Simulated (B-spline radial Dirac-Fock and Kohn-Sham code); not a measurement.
**Scattering functions of Ac⁵⁵⁺**

System: actinium as Ac⁵⁵⁺, 1s2 2s2 2p6 3s2 3p6 3d10 4s2 4p4.

Input of the calculation (task.json; shells as n, l, electrons):

```json
{"items": [{
  "Z": 89,
  "q": 55,
  "cfg": [[1, 0, 2], [2, 0, 2], [2, 1, 6], [3, 0, 2], [3, 1, 6], [3, 2, 10], [4, 0, 2], [4, 1, 4]],
  "A": 227,
  "rrms": 5.6697,
  "do": ["scatter"],
  "s": [0.0, 0.04, 0.05, 0.06, 0.07, 0.09, 0.12, 0.15, 0.19, 0.24, 0.31, 0.39, 0.49, 0.62, 0.79, 0.99, 1.26, 1.59, 2.01, 2.55, 3.22, 4.07, 5.15],
  "pz": [0, 0.1, 0.2, 0.3, 0.4, 0.5, 0.6, 0.8, 1.0, 1.2, 1.4, 1.6, 1.8, 2.0, 2.5, 3.0, 4.0, 5.0, 7.0, 10.0, 15.0, 20.0, 30.0, 40.0, 60.0, 100.0],
  "hv_scatter": [1000, 2000, 8047.8, 10000, 30000, 100000, 200000, 1000000]
}]}
```

Command: `python xray_run.py task.json out`

Level of theory: relativistic Hartree-Fock (Dirac-Fock) wave functions, averaged over the configuration; an atomic code on a B-spline grid. f₀ is the Fourier transform of the spherical electron density, S the Waller-Hartree incoherent function, and s = sin θ/λ.

```tsv
s (Å⁻¹)	f₀	S
0	34.000	0.000
0.04	33.987	0.014
0.05	33.979	0.022
0.06	33.970	0.031
0.07	33.959	0.042
0.09	33.932	0.070
0.12	33.880	0.123
0.15	33.812	0.192
0.19	33.700	0.307
0.24	33.523	0.485
0.31	33.211	0.796
0.39	32.768	1.232
0.49	32.093	1.877
0.62	31.044	2.845
0.79	29.444	4.243
0.99	27.359	5.949
1.26	24.446	8.174
1.59	21.100	10.630
2.01	17.515	13.308
2.55	13.971	16.138
3.22	10.673	19.012
4.07	7.739	22.011
5.15	5.721	24.947
```

f₀ starts at the number of electrons, 34, and has fallen to half at s ≈ 2.09 Å⁻¹. The sum of ⟨r²⟩ over the electrons is 1.139 bohr².
